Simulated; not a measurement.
A set of 12 reactions (ligand exchange), with CCSD(T)/CBS values in kJ/mol:

```csv
reaction,ΔE
`BC(=C)[O][GeH3]` + `NC=O` → `O=C[NH][GeH3]` + `BC(=C)O`,0.7
`B[SiH2][SiH2]Cl` + CH₃OH → `B[SiH2]OC` + `[SiH3]Cl`,-84.9
`[SiH3][GaH][Cl]` + CH₃SH → `CS[SiH3]` + `[Cl][GaH2]`,-32.6
`O[SiH2]CS` + `CNC` → `CN(C)[SiH2]O` + CH₃SH,-61.6
`CC(C)=N[SiH3]` + `B[SiH](O)[SiH3]` → `B[SiH]([SiH3])O[SiH3]` + `CC(C)=N`,-78.0
`CO[SiH2]P` + CH₃SH → `CO[SiH2]SC` + PH₃,-50.9
`C=C(F)BC` + HCl → `CBCl` + `C=CF`,-74.5
`C[BH][AlH][F]` + `[SH][GeH3]` → `CB[S][GeH3]` + `[F][AlH2]`,-130.9
`OBC(F)S` + H₂Te → `OB[TeH]` + `FCS`,-40.7
`B[SiH2][SiH2]Cl` + `O[SiH](S)Cl` → `BO[SiH](S)Cl` + `[SiH3][SiH2]Cl`,-153.2
`O[SiH](O)C[SiH2]Cl` + `CN[SiH2]Cl` → `CN([SiH2]Cl)[SiH2]Cl` + `C[SiH](O)O`,-47.0
`[SiH3]C1=CN1[SiH3]` + `O[Si]F` → `F[Si]O[SiH3]` + `[SiH3]C1=CN1`,-72.0
```

Computed with an electronic-structure code on PBE0-D4/def2-TZVP structures; ΔE is electronic, products minus reactants. CCSD(T)/CBS is the MP2 limit (def2-TZVPP, def2-QZVPP) plus CCSD(T) − MP2 in def2-TZVPP, frozen cores. This one scheme is used for every species. DFT in def2-TZVPP. B3LYP here is the variant with VWN-RPA as its local correlation; programs differ in this. Elements past krypton have def2 core potentials. For Ga, Ge, Te outer-core shells are correlated without core-valence functions, which leaves a few kJ/mol of doubt a bond. Scalar relativity is left out up to krypton. Each species was taken in one conformer, which may not be the lowest. Close contacts that the SMILES don't draw, and that count in the energies: Cl···B 2.28 Å in `B[SiH2][SiH2]Cl`.

**Question.** Give the mean, mean absolute and largest difference (level minus CCSD(T)/CBS, kJ/mol) for: PBE0-D4, B3LYP-D4, ωB97X-V, ωB97M-V, r2SCAN, B3LYP, HF/def2-TZVPP, MP2/def2-TZVPP, SCS-MP2/def2-TZVPP, CCSD/def2-TZVPP, CCSD(T)/def2-TZVPP, HF/def2-QZVPP, MP2/def2-QZVPP, MP2/CBS(def2). (An estimate is asked.)

**Answer.** Computed: 
```json
{"level": "PBE0-D4", "mean": "6.4", "mean absolute": "6.6", "largest": "25.9"}
{"level": "B3LYP-D4", "mean": "0.7", "mean absolute": "2.8", "largest": "-7.7"}
{"level": "ωB97X-V", "mean": "0.9", "mean absolute": "2.5", "largest": "7.3"}
{"level": "ωB97M-V", "mean": "1.2", "mean absolute": "2.3", "largest": "9.0"}
{"level": "r2SCAN", "mean": "2.7", "mean absolute": "3.5", "largest": "9.5"}
{"level": "B3LYP", "mean": "-0.4", "mean absolute": "4.8", "largest": "-12.9"}
{"level": "HF/def2-TZVPP", "mean": "-13.5", "mean absolute": "16.0", "largest": "-65.0"}
{"level": "MP2/def2-TZVPP", "mean": "-3.1", "mean absolute": "4.1", "largest": "-11.9"}
{"level": "SCS-MP2/def2-TZVPP", "mean": "-4.9", "mean absolute": "5.4", "largest": "-16.6"}
{"level": "CCSD/def2-TZVPP", "mean": "-2.1", "mean absolute": "3.8", "largest": "-11.8"}
{"level": "CCSD(T)/def2-TZVPP", "mean": "-0.3", "mean absolute": "1.1", "largest": "2.7"}
{"level": "HF/def2-QZVPP", "mean": "-14.1", "mean absolute": "16.9", "largest": "-67.3"}
{"level": "MP2/def2-QZVPP", "mean": "-3.1", "mean absolute": "4.2", "largest": "-11.3"}
{"level": "MP2/CBS(def2)", "mean": "-2.7", "mean absolute": "4.1", "largest": "-11.3"}
```

The largest T1 diagnostic in the set is 0.016, for `NC=O` (customary mark 0.02).

CCSD(T)/CBS is a level of theory with its own doubt, and the functionals carry their triple-zeta basis error, so these figures describe this set and don't rank the functionals.

Wall-clock times of runs on species here (2 to 14 atoms): PBE0-D4/def2-TZVPP single point (45 runs), 0.2 to 15 s each on 2 to 4 threads, plus one NVIDIA H100 GPU for 3 of the runs; wB97X-V/def2-TZVPP single point (45 runs), 0.6 to 32 s each on 2 to 4 threads, plus one NVIDIA H100 GPU for 3 of the runs; wB97M-V/def2-TZVPP single point (45 runs), 0.8 to 36 s each on 2 to 4 threads, plus one NVIDIA H100 GPU for 3 of the runs; CCSD(T)/def2-QZVPP single point (10 runs), 0.95 to 87 s each on 2 to 4 threads, plus one NVIDIA H100 GPU for 2 of the runs; PBE0-D4/def2-TZVP relaxation (45 runs), 0.65 s to 1.9 min each on 2 to 4 threads, plus one NVIDIA H100 GPU for 3 of the runs; PBE0-D4/def2-TZVP vibrational analysis (36 runs), 1.5 s to 6.5 min each on 2 to 4 threads, plus one NVIDIA H100 GPU for one of the runs. They ran on various AMD EPYC, Arm Neoverse and Intel Xeon processors (where recorded). Some hosts and some GPUs were shared, so the times are rough. The program was a development build.
